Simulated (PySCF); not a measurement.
The aim was a calculation of As₂, triplet, at a GFN2-xTB geometry (a higher spin typed on purpose: for a closed-shell molecule this is an excited state) with CAMB3LYP/pcseg-1 (PySCF).

The PySCF input:
```python
from pyscf import gto, scf, dft

mol = gto.M(
    atom='''
As   -0.000000   -0.000000   -1.127166
As    0.000000    0.000000    1.127166
''',
    basis='pseg-1',
    charge=0,
    spin=2,
    verbose=3,
)

mf = dft.UKS(mol)
mf.xc = 'camb3lyp'
mf.kernel()
```

What the program printed (banner, timings and long lists left out):

```
Traceback (most recent call last):
  File "site-packages/pyscf/gto/basis/__init__.py", line 695, in load
  File "site-packages/basis_set_exchange/api.py", line 213, in get_basis
  File "site-packages/basis_set_exchange/api.py", line 84, in _get_basis_metadata
KeyError: 'Basis set pseg-1 does not exist'

During handling of the above exception, another exception occurred:

Traceback (most recent call last):
  File "input.py", line 3, in <module>
  File "site-packages/pyscf/gto/mole.py", line 119, in M
  File "site-packages/pyscf/gto/mole.py", line 2563, in build
  File "site-packages/pyscf/gto/mole.py", line 458, in format_basis
  File "site-packages/pyscf/gto/mole.py", line 493, in converter
  File "site-packages/pyscf/gto/mole.py", line 486, in load
  File "site-packages/pyscf/gto/basis/__init__.py", line 698, in load
pyscf.lib.exceptions.BasisNotFoundError: pseg-1
```

Problem. What went wrong, and how is it mended?

Solution. The basis name is misspelt as pseg-1. The run stops with an error: `pyscf.lib.exceptions.BasisNotFoundError: pseg-1`. Mend: type pcseg-1.
```diff
 ''',
-    basis='pseg-1',
+    basis='pcseg-1',
     charge=0,
```
The mended run converges to -4471.43654 Eh.
